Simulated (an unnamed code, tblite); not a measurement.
Cost and result up the ladder for `CCCCCCCCCCCCCCCC[Si](Cl)(Cl)Cl` (53 atoms). Total charge 0; singlet. Geometry: PBE-D4/def2-SVP.

The unnamed code on 2 threads of AMD EPYC 7R13 on a shared host and a share (18 GiB) of an NVIDIA H100 80GB HBM3; xTB runs through tblite on one thread. Times are rough, summed over both states, and most runs start from the orbitals of an earlier one. PBE0-D4/def2-TZVP serves as the yardstick here, not as an exact answer. The other state is a doublet.

The xTB rows come from tblite. Single mean-field runs in def2-TZVP are fitted with def2-universal-jkfit. HOMO above LUMO, or a gap near zero within one spin, warns that the state may not be the lowest or that an electron is smeared out.

Raw xTB energies of ions are shifted by several eV.

```tsv
level	functions	vertical IE (eV)	difference from PBE0-D4/def2-TZVP (eV)	remarks
PBE0-D4/def2-TZVP	842	9.54	0.00	–
HF/def2-TZVP	842	10.55	1.01	–
GFN2-xTB	133	12.56	3.01	–
PBE-D4/def2-TZVP (with forces)	842	8.65	-0.89	gap within one spin near zero (+1 doublet)
GFN1-xTB	166	13.53	3.99	–
```

Task: Estimate how long each takes.

Result: HF/def2-TZVP 13 s; PBE0-D4/def2-TZVP 18 s; PBE-D4/def2-TZVP (with forces) 20 s. On shared hardware such times vary by a factor of up to 3.
